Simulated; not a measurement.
The numbers below are computed, except where a source is named.
Fm2+, 98 electrons, occupied as [Hg] 5f12 6p5.5 6d0.5 (fractional occupations, a model configuration).

Code: a radial shooting solver on a logarithmic mesh with Libxc functionals. Model: Dirac Kohn-Sham, HCTH/407, spin-unpolarised, spherical densities, finite nucleus; open shells fill j = l - 1/2 first; Fermi nuclear charge, rms radius 5.89 fm (estimated from 0.836 A^(1/3) + 0.57 fm).

Energy parts (hartree):
| part | energy |
|---|---|
| total | -34897.0004 |
| kinetic | 44897.8151 |
| electron-nucleus | -92041.4236 |
| Hartree | 12824.5545 |
| exchange-correlation | -577.9465 |

Orbitals (lengths in bohr, moments of r in powers of bohr):
orbital  occ.  eigenvalue (hartree)   <1/r>  small-component weight
1s1/2       2             -5222.775   143.3                1.55e-01
2s1/2       2             -1008.852   37.01                3.72e-02
2p1/2       2             -977.4913   37.09                3.75e-02
2p3/2       4             -762.7060   25.12                3.05e-02
3s1/2       2             -261.7785   13.32                1.29e-02
3p1/2       2             -247.0439   13.26                1.29e-02
3p3/2       4             -196.4593   10.08                1.09e-02
3d3/2       4             -173.1697   9.983                1.08e-02
3d5/2       6             -163.4325   9.402                1.03e-02
4s1/2       2             -70.21993   5.721                4.85e-03
4p1/2       2             -63.32681   5.620                4.76e-03
4p3/2       4             -49.57396   4.527                3.96e-03
4d3/2       4             -38.65603   4.357                3.75e-03
4d5/2       6             -36.20949   4.152                3.56e-03
4f5/2       6             -21.79806   3.915                3.22e-03
4f7/2       8             -21.11728   3.838                3.14e-03
5s1/2       2             -16.55483   2.599                1.69e-03
5p1/2       2             -13.69463   2.490                1.59e-03
5p3/2       4             -10.12671   2.069                1.28e-03
5d3/2       4              -5.93050   1.851                1.06e-03
5d5/2       6              -5.40221   1.767                9.95e-04
5f5/2       6              -0.82532   1.246                5.32e-04
5f7/2       6              -0.75128   1.205                5.03e-04
6s1/2       2              -2.78846   1.078                4.07e-04
6p1/2       2              -1.93441  0.9582                3.26e-04
6p3/2     3.5              -1.38178  0.7767                2.26e-04
6d3/2     0.5              -0.52572  0.4963                8.82e-05
6d5/2       0              -0.49534  0.4660                7.73e-05

The highest occupied level is 6d3/2 at -14.306 eV. Summed over all electrons, <r^2> = 53.85 bohr^2, which gives a Langevin (diamagnetic) susceptibility term of -42.7 x 10^-6 cm^3/mol.

Run time: the calculation behind this took 0.27 s of wall time on one thread (processor not recorded).
